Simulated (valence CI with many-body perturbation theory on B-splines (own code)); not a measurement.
Missing levels of Ra⁵⁵⁺

Computed by configuration interaction combined with many-body perturbation theory (CI+MBPT): five valence electrons over a frozen Dirac-Fock core [Ar] 3d10, radial functions for each j: 11 s, 11 p, 10 d, 8 f, 5 g, 2 h, with the one-electron correlation potential Σ1, the two-electron term Σ2, the three-electron term Σ3, Breit, model QED; selected CI, second order for the rest, scaled by the run's own slope (own B-spline code, finite nucleus).

No measured spectrum was set against this ion. As an estimate, large intervals hold to a few tenths of a per cent, small ones and those within an open d or f shell to about a per cent. Among the levels kept, up to 2100 cm⁻¹ of a level comes from second order outside the variational space, and about a tenth of that is noise between levels of different J, which matters for small intervals.

| Level | E (Ry) |
| --- | --- |
| (4s^2 4p1/2^2 4p3/2) J=3/2 | 0.000 |
| (4s^2 4p1/2^2 4d3/2) J=3/2 | 15.072 |
| (4s^2 4p1/2 4p3/2^2) J=3/2 | ? |
| (4s^2 4p1/2 4p3/2^2) J=5/2 | ? |
| (4s^2 4p1/2 4p3/2^2) J=1/2 | 18.406 |
| (4s^2 4p1/2^2 4d5/2) J=5/2 | 19.448 |
| (4s 4p1/2^2 4p3/2^2) J=5/2 | 27.318 |
| (4s 4p1/2^2 4p3/2^2) J=1/2 | ? |
| (4s 4p1/2^2 4p3/2^2) J=3/2 | 28.900 |
| (4s^2 4p1/2 4p3/2 4d3/2) J=5/2 [a] | ? |
| (4s^2 4p1/2 4p3/2 4d3/2) J=3/2 [a] | 32.299 |
| (4s^2 4p1/2 4p3/2 4d3/2) J=1/2 [a] | 32.305 |
| (4s^2 4p1/2 4p3/2 4d3/2) J=7/2 | 32.753 |
| (4s^2 4p1/2 4p3/2 4d3/2) J=5/2 [b] | 34.141 |
| (4s^2 4p1/2 4p3/2 4d3/2) J=3/2 [b] | 34.322 |
| (4s^2 4p1/2 4p3/2 4d3/2) J=1/2 [b] | 34.405 |
| (4s^2 4p3/2^3) J=3/2 | ? |
| (4s^2 4p1/2 4p3/2 4d5/2) J=7/2 [a] | ? |
| (4s^2 4p1/2^2 4f5/2) J=5/2 | 36.047 |
| (4s^2 4p1/2 4p3/2 4d5/2) J=9/2 | 36.498 |

Levels are named by their leading jj configuration (3d3/2^4 stands for four electrons in 3d with j = 3/2), which in mixed levels can hold well under half, so a name can repeat and another be missing. Letters in brackets count levels of one name in rising energy.

Problem. The levels stand in rising order. What does the calculation give for the missing energies?

Solution. (4s^2 4p1/2 4p3/2^2) J=3/2 17.250; (4s^2 4p1/2 4p3/2^2) J=5/2 17.754; (4s 4p1/2^2 4p3/2^2) J=1/2 28.754; (4s^2 4p1/2 4p3/2 4d3/2) J=5/2 [a] 32.226; (4s^2 4p3/2^3) J=3/2 35.748; (4s^2 4p1/2 4p3/2 4d5/2) J=7/2 [a] 35.920.

A run of the calculation behind this took 5.4 min on one thread of Arm Neoverse V1. The host was shared with other jobs, which can slow a run.
